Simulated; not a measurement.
Values are calculated unless marked as measured or tabulated.
All-electron atom: the lawrencium ion Lr+ in [Rn] 5f14 7s2.

Level of theory: scalar-relativistic Kohn-Sham, PBE, spin-unpolarised, spherical densities, point nucleus (a radial shooting solver on a logarithmic mesh with Libxc functionals).

Energy parts (eV):
| part | energy |
|---|---|
| total | -1021762.31 |
| kinetic | 1280334.96 |
| electron-nucleus | -2658812.88 |
| Hartree | 372567.82 |
| exchange-correlation | -15852.21 |

Orbitals (lengths in bohr, moments of r in powers of bohr):
| orbital | occ. | eigenvalue (eV) | <r^4> |
|---|---|---|---|
| 1s | 2 | -154359.0 | 1.031e-07 |
| 2s | 2 | -30207.96 | 0.00001329 |
| 2p | 6 | -23834.69 | 0.00001404 |
| 3s | 2 | -7895.268 | 0.0004691 |
| 3p | 6 | -6172.794 | 0.0006260 |
| 3d | 10 | -4954.640 | 0.0004932 |
| 4s | 2 | -2143.944 | 0.008988 |
| 4p | 6 | -1585.328 | 0.01350 |
| 4d | 10 | -1120.987 | 0.01650 |
| 4f | 14 | -660.5867 | 0.01620 |
| 5s | 2 | -507.6775 | 0.1419 |
| 5p | 6 | -327.2808 | 0.2482 |
| 5d | 10 | -165.9976 | 0.4693 |
| 5f | 14 | -19.7167 | 3.044 |
| 6s | 2 | -79.0813 | 3.373 |
| 6p | 6 | -37.7328 | 9.883 |
| 7s | 2 | -11.4722 | 192.4 |

The highest occupied level is 7s at -11.472 eV. Summed over all electrons, <r^2> = 69.90 bohr^2, which gives a Langevin (diamagnetic) susceptibility term of -55.4 x 10^-6 cm^3/mol.

Cost: the calculation behind this took 0.36 s (wall time) on one thread of Intel Xeon Platinum 8259CL. The host was shared with other jobs.
